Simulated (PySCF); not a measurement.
C4H5Ga.
Numbering: `[CH2:1]=[CH:2][C:3]#[C:4][GaH2:5]` (hydrogens: H6, H7 on C1; H8 on C2; H9, H10 on Ga5)

Cartesian coordinates in Å at the PBE0-D3(BJ)/def2-SVP level; atoms count from 1:
```xyz
10
C4H5Ga angstrom
C     -2.288    0.908    0.120
C     -1.592   -0.236    0.214
C     -0.174   -0.302    0.269
C      1.050   -0.385    0.318
Ga     2.955   -0.500    0.401
H     -1.786    1.878    0.080
H     -3.380    0.897    0.085
H     -2.127   -1.192    0.254
H      3.605   -1.898    0.660
H      3.788    0.810    0.208
```

Jobs on this species (10 atoms, 60 electrons) with PySCF (density fitting). Hardware of each: Arm Neoverse V1, one thread, shared host. Times come from a shared host and carry two figures at best. Peak memory is the resident size of the whole Python process, interpreter and libraries included.

| level and settings | work | basis functions | SCF cycles | wall time | peak memory |
| --- | --- | --- | --- | --- | --- |
| delta-SCF UKS SCAN, def2-TZVP on the ionised atom, pcseg-1 elsewhere, spin-free X2C | ΔSCF core ionisation, 4 holes | 125 | ? | ? | ? |
| delta-SCF UKS SCAN, pcX-2 on the ionised atom, pcseg-1 elsewhere, spin-free X2C | ΔSCF core ionisation, 4 holes | 139 | ? | ? | ? |
| delta-SCF UKS B3LYP, pcX-2 on the ionised atom, pcseg-1 elsewhere, spin-free X2C | ΔSCF core ionisation, 4 holes | 139 | 71 | 33 s | 0.52 GiB |
| delta-SCF UKS HF, pcX-2 on the ionised atom, pcseg-1 elsewhere, spin-free X2C | ΔSCF core ionisation, 4 holes | 139 | 95 | 27 s | 0.52 GiB |
| delta-SCF UKS SCAN, pcX-2 on the ionised atom, pcseg-1 elsewhere, non-relativistic | ΔSCF core ionisation, 4 holes | 139 | 88 | 24 s | 0.53 GiB |
| delta-SCF UKS PBE0, pcX-2 on the ionised atom, pcseg-1 elsewhere, spin-free X2C | ΔSCF core ionisation, 4 holes | 139 | 71 | 32 s | 0.52 GiB |
| delta-SCF UKS SCAN, pcX-1 on the ionised atom, pcseg-1 elsewhere, spin-free X2C | ΔSCF core ionisation, 4 holes | 118 | 88 | 21 s | 0.53 GiB |
| PBE0-D3(BJ)/def2-SVP, grid level 1 | geometry optimisation from a GFN2-xTB start shaken at random | 113 | 68 | 47 s | 0.44 GiB |
| delta-SCF UKS PBE, pcX-2 on the ionised atom, pcseg-1 elsewhere, spin-free X2C | ΔSCF core ionisation, 4 holes | 139 | 75 | 15 s | 0.52 GiB |

Fill in the missing figures.

- delta-SCF UKS SCAN, def2-TZVP on the ionised atom, pcseg-1 elsewhere, spin-free X2C; ΔSCF core ionisation, 4 holes: 23 s, 0.53 GiB, 86 SCF cycles
- delta-SCF UKS SCAN, pcX-2 on the ionised atom, pcseg-1 elsewhere, spin-free X2C; ΔSCF core ionisation, 4 holes: 25 s, 0.46 GiB, 88 SCF cycles

What do all jobs in the table cost together?

About 4.1 min; the longest takes about 19 % of that, and about 3.1 times as long as the shortest.
